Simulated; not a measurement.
Coulomb parameter of the 5f shell of the plutonium ion Pu2+ in the model configuration [Rn] 5f4.5 6d1.5, as a second difference U = [E(n + 0.5) + E(n - 0.5) - 2 E(n)] / (0.5)^2 with all orbitals relaxed. "Bare": the charge of the atom changes with n. "Screened": the 6d shell takes up the change at fixed total charge, which measures U(5f,5f) + U(6d,6d) - 2 U(5f,6d). Method: scalar-relativistic Kohn-Sham, BLYP, spin-unpolarised, spherical densities, point nucleus; computed with a radial shooting solver on a logarithmic mesh with Libxc functionals.

case	configuration	E - E(n) (eV)
start	[Rn] 5f4.5 6d1.5	0.000
bare +0.5	[Rn] 5f5 6d1.5	-8.567
bare -0.5	[Rn] 5f4 6d1.5	11.791
screened +0.5	[Rn] 5f5 6d1	-2.341
screened -0.5	[Rn] 5f4 6d2	2.956

U(bare) = 12.895 eV, U(screened by 6d) = 2.458 eV, against the Slater integral F0(5f,5f) = 19.262 eV with frozen orbitals.

Cost: 5 timed runs behind this took 0.21 to 0.22 s of wall time each (median 0.22 s), on one thread (processor not recorded).
